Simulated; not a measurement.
Values are calculated unless marked as measured or tabulated.
The berkelium ion Bk+, 96 electrons, occupied as [Rn] 5f9 7s1.

Level of theory: Dirac Kohn-Sham, Slater X-alpha with alpha = 0.978, spin-unpolarised, spherical densities, finite nucleus; open shells are shared between the two j in proportion to 2j + 1; Fermi nuclear charge, rms radius 5.82 fm (estimated from 0.836 A^(1/3) + 0.57 fm) (a radial shooting solver on a logarithmic mesh with Libxc functionals).

Energy parts (hartree):
total: -32408.1601
kinetic: 40862.1192
electron-nucleus: -84555.6945
Hartree: 12027.8308
exchange: -742.4156

Orbitals (lengths in bohr, moments of r in powers of bohr; <r^-3> diverges for s and p1/2):
orbital	occ.	eigenvalue (hartree)	<r^4>	<r^-3>
1s1/2	2	-4856.801	1.467e-07	-
2s1/2	2	-929.0403	0.00001925	-
2p1/2	2	-899.9965	0.00001075	-
2p3/2	4	-714.8077	0.00002234	43230
3s1/2	2	-239.5694	0.0006804	-
3p1/2	2	-225.8161	0.0005676	-
3p3/2	4	-182.4324	0.0009653	11010
3d3/2	4	-160.3166	0.0005998	1977
3d5/2	6	-151.7544	0.0006960	1470
4s1/2	2	-63.48045	0.01334	-
4p1/2	2	-57.06056	0.01330	-
4p3/2	4	-45.38537	0.02135	3011
4d3/2	4	-35.08131	0.02153	514.3
4d5/2	6	-32.96140	0.02444	371.4
4f5/2	6	-19.33931	0.02337	95.47
4f7/2	8	-18.75635	0.02482	88.66
5s1/2	2	-14.72804	0.2226	-
5p1/2	2	-12.09902	0.2585	-
5p3/2	4	-9.13565	0.4207	759.5
5d3/2	4	-5.24056	0.6608	110.3
5d5/2	6	-4.79531	0.7632	78.18
5f5/2	3.85714	-0.58441	5.535	10.41
5f7/2	5.14286	-0.52425	6.529	9.344
6s1/2	2	-2.39263	5.347	-
6p1/2	2	-1.60783	8.554	-
6p3/2	4	-1.13366	16.61	113.6
7s1/2	1	-0.38092	256.0	-

The highest occupied level is 7s1/2 at -10.365 eV. Summed over all electrons, <r^2> = 64.94 bohr^2, which gives a Langevin (diamagnetic) susceptibility term of -51.4 x 10^-6 cm^3/mol.

The calculation behind this needed 0.15 s of wall time on one thread (processor not recorded).
